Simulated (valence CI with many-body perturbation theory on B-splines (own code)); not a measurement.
# Ts XIV in brief

Method: relativistic CI+MBPT: four valence electrons over a frozen Dirac-Fock core [Rn] 5f14, radial functions for each j: 7 s, 7 p, 8 d, 6 f, 4 g, 1 h, with the one-electron correlation potential Σ1 (screened to all orders), the two-electron term Σ2, the three-electron term Σ3, Breit, model QED; selected single and double excitations, second order for the rest, scaled by the run's own slope (own B-spline code, finite nucleus).

No measured spectrum was set against this ion. As an estimate, terms of the open shell hold to 2 to 4 % of their energy, and close levels can change places. Excitations out of the core, of the other parity, are not computed and may begin above about 48.7 eV (a cautious bound); beyond it only levels of the ground parity were kept, without lifetimes. The start configuration was taken from a lighter ion of the sequence.

Levels are named by their leading jj configuration (3d3/2^4 stands for four electrons in 3d with j = 3/2), which in mixed levels can hold well under half, so a name can repeat and another be missing.

Rates and lifetimes use the calculated energies. Strong lines usually hold to 10 to 20 %, long lifetimes can be off by a factor of two.

(1) What is the ground level?

(2) What is the ionisation energy?

(3) How well does LS coupling describe the low levels?

(4) Name the longest-lived excited levels whose lifetime is computed, and their main decay.

## Answers

(1) (6d3/2^4) J=0, composition 59 % 6d4 3P + 28 % 6d4 5D + 13 % 6d4 1S.

(2) 229.52 eV.

(3) Among the lowest 20 levels the leading LS term, summed over configurations, holds 48 % on average. For single configurations the figures are 48 % in LS and 95 % in jj coupling. Terms mix most in the J = 4 level at 71263 cm⁻¹, where the leading one holds 28 %.

(4) (6d3/2^3 6d5/2) J=3 at 76397 cm⁻¹ lives 422 ms, mostly by M1 to (6d3/2^3 6d5/2) J=4; (6d3/2^2 6d5/2^2) J=6 at 138360 cm⁻¹ lives 197 ms, mostly by E2 to (6d3/2^3 6d5/2) J=4. The lifetime of (6d3/2^3 6d5/2) J=4 is too uncertain to give, and may be longer.

The calculation behind this took 6.6 min (wall time) on one thread of Intel Xeon at 2.3 GHz. The host was shared with other jobs.
